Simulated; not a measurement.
All-electron atom: the bismuth ion Bi4+ in [Xe] 4f14 5d10 6s0.75 5f0.25 (fractional occupations, a model configuration). Calculated with a radial shooting solver on a logarithmic mesh with Libxc functionals: scalar-relativistic Kohn-Sham, PBE, spin-polarised, spherical densities, finite nucleus; open shells are filled with parallel spins first (spin-orbit coupling, left out, can overturn this in heavy ions); Fermi nuclear charge, rms radius 5.5211 fm.

X-ray form factor f0, the Fourier transform of the density (f0(0) = 79):

sin(theta)/lambda (1/angstrom),f0 (electrons)
0.05,78.331
0.1,76.442
0.15,73.622
0.2,70.204
0.25,66.489
0.3,62.720
0.4,55.634
0.5,49.586
0.6,44.585
0.8,36.820
1,30.776
1.25,24.770
1.5,20.374
2,15.431

The calculation behind this took 0.41 s of wall time on one thread (processor not recorded).
